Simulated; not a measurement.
The lawrencium ion Lr+, 102 electrons, occupied as [Rn] 5f10 6d4 7s1 7p1 (not the ground configuration). Calculated with a radial shooting solver on a logarithmic mesh with Libxc functionals: scalar-relativistic Kohn-Sham, r2SCAN, spin-polarised, spherical densities, finite nucleus; open shells are filled with parallel spins first (spin-orbit coupling, left out, can overturn this in heavy ions); meta-GGA in the generalised Kohn-Sham scheme; Fermi nuclear charge, rms radius 5.95 fm (estimated from 0.836 A^(1/3) + 0.57 fm).

Unscreened Slater integrals over Kohn-Sham orbitals (eV). They are taken over the spin-up orbitals.

integral,value
"F0(7p,7p)",6.5894
"F2(7p,7p)",3.6084
"F0(7p,6d)",7.8838
"F2(7p,6d)",2.9818
"G1(7p,6d)",1.6156
"G3(7p,6d)",1.2606
"F0(7p,7s)",7.4092
"G1(7p,7s)",4.0387
"F0(7p,5f)",8.5729
"F2(7p,5f)",1.3270
"G2(7p,5f)",0.33016
"G4(7p,5f)",0.29811
"F0(6d,6d)",11.955
"F2(6d,6d)",6.3393
"F4(6d,6d)",4.2291
"F0(6d,7s)",9.9154
"G2(6d,7s)",3.5079
"F0(6d,5f)",14.949
"F2(6d,5f)",4.5425
"F4(6d,5f)",2.2986
"G1(6d,5f)",1.8393
"G3(6d,5f)",1.5522
"G5(6d,5f)",1.2230
"F0(7s,7s)",8.8720
"F0(7s,5f)",11.286
"G3(7s,5f)",0.56089
"F0(5f,5f)",27.409
"F2(5f,5f)",13.875
"F4(5f,5f)",9.1838
"F6(5f,5f)",6.7944

Derived for the open shells (J is the average intra-shell exchange parameter used in DFT+U). 5f: F4/F2 = 0.662, F6/F2 = 0.490, J = (286 F2 + 195 F4 + 250 F6)/6435 = 1.159 eV. 6d: Racah B = F2/49 - 5 F4/441 = 0.08142 eV, C = 35 F4/441 = 0.3356 eV, C/B = 4.12, F4/F2 = 0.667, J = (F2 + F4)/14 = 0.7549 eV. 7p: J = F2/5 = 0.7217 eV.

The calculation behind this took 0.45 s on one thread (processor not recorded).
